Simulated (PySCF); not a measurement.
Isomers of C3H4O. Gas-phase values, no solvent. One relaxed conformer stands for each flexible species; it need not be the lowest. Strings in code marks are SMILES.

Level of theory: PBE-D3(BJ)/def2-TZVP // M06-2X/def2-TZVP in PySCF 2.14.0. Excitations are Tamm–Dancoff values on a coarser integration grid. The basis has no diffuse functions, so Rydberg states are missing or too high.

```json
[
 {"species": "`OCC#C`", "S1 excitation (TDA) (eV)": "5.99", "HOMO–LUMO gap (eV)": "5.85", "S1–T1 gap (TDA) (eV)": "?", "LUMO (eV)": "-0.64"},
 {"species": "`C#COC`", "S1 excitation (TDA) (eV)": "6.12", "HOMO–LUMO gap (eV)": "5.99", "S1–T1 gap (TDA) (eV)": "0.44", "LUMO (eV)": "–"},
 {"species": "`C=C1CO1`", "S1 excitation (TDA) (eV)": "?", "HOMO–LUMO gap (eV)": "?", "S1–T1 gap (TDA) (eV)": "1.67", "LUMO (eV)": "-0.28"},
 {"species": "`CC#CO`", "S1 excitation (TDA) (eV)": "5.20", "HOMO–LUMO gap (eV)": "5.11", "S1–T1 gap (TDA) (eV)": "0.23", "LUMO (eV)": "-0.34"}
]
```

Problem. What belongs in the gaps?

Solution. 
- `OCC#C`, S1–T1 gap (TDA) (eV): 0.65
- `C=C1CO1`, S1 excitation (TDA) (eV): 6.32
- `C=C1CO1`, HOMO–LUMO gap (eV): 5.52
